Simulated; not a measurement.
Reactions of CH$_{4}$GeOSe (`O=C[Se][GeH3]`).

Program: an electronic-structure code. Geometries: PBE0-D4/def2-TZVP. ΔE: electronic, gas phase. CCSD(T)/CBS is the MP2 limit (def2-TZVPP, def2-QZVPP) plus CCSD(T) − MP2 in def2-TZVPP, frozen cores. This one scheme is used for every species. For Ge, Se outer-core shells are correlated without core-valence functions, which leaves a few kJ/mol of doubt a bond. Scalar relativity is left out up to krypton. One conformer a species, not always the lowest.

Task: Order these by ΔE at CCSD(T)/CBS, lowest first. (Best estimate.)
A. `O=C[Se][GeH3]` + `C=CN[SiH2]Cl` → `C=C[N]([GeH3])[SiH2]Cl` + `O=C[SeH]`
B. `O=C[Se][GeH3]` + `NB(O)F` → `NB(F)[O][GeH3]` + `O=C[SeH]`
C. `O=C[Se][GeH3]` + `OCO` → `O=COCO` + `[GeH3][SeH]`
D. `O=C[Se][GeH3]` + GeH₄ → `[GeH3][Se][GeH3]` + `C=O`
E. `O=C[Se][GeH3]` + `NC(=O)S` → `O=C(S)[NH][GeH3]` + `O=C[SeH]`
F. `O=C[Se][GeH3]` + `OC[SiH2]O` → `O=CO[SiH2]CO` + `[GeH3][SeH]`
G. `O=C[Se][GeH3]` + `[CH3][AlH][C](=O)S` → `O=C[Se]C(=O)S` + `[CH3][AlH][GeH3]`
H. `O=C[Se][GeH3]` + H₂ → `[GeH3][SeH]` + `C=O`

Result: D (-52.3 kJ/mol), C (-31.9 kJ/mol), F (-20.7 kJ/mol), H (-7.9 kJ/mol), B (+33.2 kJ/mol), E (+41.3 kJ/mol), A (+55.2 kJ/mol), G (+69.4 kJ/mol).

Largest T1 diagnostic: 0.017, for `O=C[Se]C(=O)S`.

Wall-clock times of runs on species here: PBE0-D4/def2-TZVP vibrational analysis (14 runs), 0.15 s to 4.2 min each. They ran on 2 to 4 threads of various Arm Neoverse and Intel Xeon processors (where recorded). Some shared hosts; development build.
